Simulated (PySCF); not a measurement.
# Electron correlation in Db⁵⁹⁺ (dubnium, charge +59)

[Kr] 4d10, closed-shell 1S. Computed with PySCF 2.14 in an uncontracted even-tempered set (18 s from 9.2 bohr⁻², ratio 2.5; 14 p from 12 bohr⁻², ratio 2.5; 8 d from 12 bohr⁻², ratio 2.5; 4 f from 57 bohr⁻², ratio 2.7; 3 g from 86 bohr⁻², ratio 2.7), with scalar relativity by spin-free X2C-1e. Frozen: [Ar] 3d10; 18 electrons correlated; the 33 highest virtual orbitals of each spin left out.

MP2 pair energies summed by pair of shells (mhartree):

| pair | energy | share (%) |
| --- | --- | --- |
| 4d-4d | -189.86 | 50.9 |
| 4p-4d | -99.25 | 26.6 |
| 4s-4d | -33.56 | 9.0 |
| 4p-4p | -31.32 | 8.4 |
| 4s-4p | -15.96 | 4.3 |
| 4s-4s | -3.17 | 0.8 |

Total MP2 correlation energy: -373.12 mhartree.

At this charge the one-electron X2C treatment keeps the bare 1/r₁₂, with no two-electron picture change or Breit term. The effect here is smaller than on the frozen 1s shell; and a scalar Hamiltonian misses the large spin-orbit splitting of the p shells, which matters for ns² → np² pairs.
